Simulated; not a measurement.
Total energies of C2H6MoO2S, SMILES `C[O][Mo]([CH3])(=[O])=[S]`.

```xyz
12

C     1.622    1.051    1.268
O     1.059    0.055    0.450
Mo   -0.045   -0.154   -1.002
C    -1.741   -1.221   -0.383
O     0.634   -1.079   -2.218
S    -0.773    1.679   -1.757
H     1.552    0.724    2.309
H     1.095    2.000    1.148
H     2.675    1.180    1.008
H    -2.413   -1.392   -1.226
H    -2.265   -0.660    0.393
H    -1.400   -2.183    0.011
```

The species carries charge 0 and has multiplicity 1. Correlated methods include outer-core shells of Mo, which these sets cover unevenly. Mo takes the def2 core potential. The structure was optimised at the PBE0-D4/def2-TZVP level. It is one conformer, not always the lowest. Basis def2-TZVPP, the Gaussian-basis code of the program.

RPA on PBE orbitals: Hartree–Fock energy of these orbitals -694.06978 Eh, correlation -2.39677 Eh (frozen core).

```tsv
functional	energy without D4 (Eh)	D4 term (kJ/mol)
PBE	-696.52843	-31.7
CAM-B3LYP	-696.76653	-28.2
```

Question: Give the same for LDA (SPW92), revPBE, BLYP, r2SCAN, B97M-V, PBE0, B3LYP, r2SCANh, r2SCAN0, HSE06 (plane-wave form), BHLYP, LC-ωPBE, ωB97X-V, ωB97M-V, B2PLYP, PBE-QIDH. (Best estimate.)

Answer: The calculation gave: 
| functional | energy without D4 (Eh) | D4 term (kJ/mol) |
| --- | --- | --- |
| LDA (SPW92) | -693.63099 | – |
| revPBE | -696.84847 | -84.5 |
| BLYP | -696.85153 | -67.3 |
| r2SCAN | -696.81904 | -8.0 |
| B97M-V | -696.78079 | – |
| PBE0 | -696.49540 | -27.3 |
| B3LYP | -696.95805 | -51.1 |
| r2SCANh | -696.76986 | -8.6 |
| r2SCAN0 | -696.69838 | -9.5 |
| HSE06 (plane-wave form) | -696.47663 | -25.7 |
| BHLYP | -696.62618 | -42.5 |
| LC-ωPBE | -696.64090 | – |
| ωB97X-V | -696.71554 | – |
| ωB97M-V | -696.68910 | – |
| B2PLYP | -696.54493 | – |
| PBE-QIDH | -696.32189 | – |

B3LYP takes the VWN-RPA correlation (the form of Gaussian; ORCA's B3LYP/G). HSE06 is the plane-wave form, built on full-range PBE exchange. The double hybrids freeze the cores in their second-order part.

LC-ωPBE has ω = 0.4 bohr⁻¹.

Wall-clock times of runs on this molecule (12 atoms): LC-wPBE/def2-TZVPP single point, 4.2 s; PBE0-D4/def2-TZVPP single point, 4.8 s; wB97X-V/def2-TZVPP single point, 13 s; wB97M-V/def2-TZVPP single point, 18 s; PBE0-D4/def2-TZVP relaxation, 79 s; PBE0-D4/def2-TZVP vibrational analysis, 4.2 min. They ran on 4 threads of Arm Neoverse V2. The hosts were shared, so the times are rough. The program was a development build.
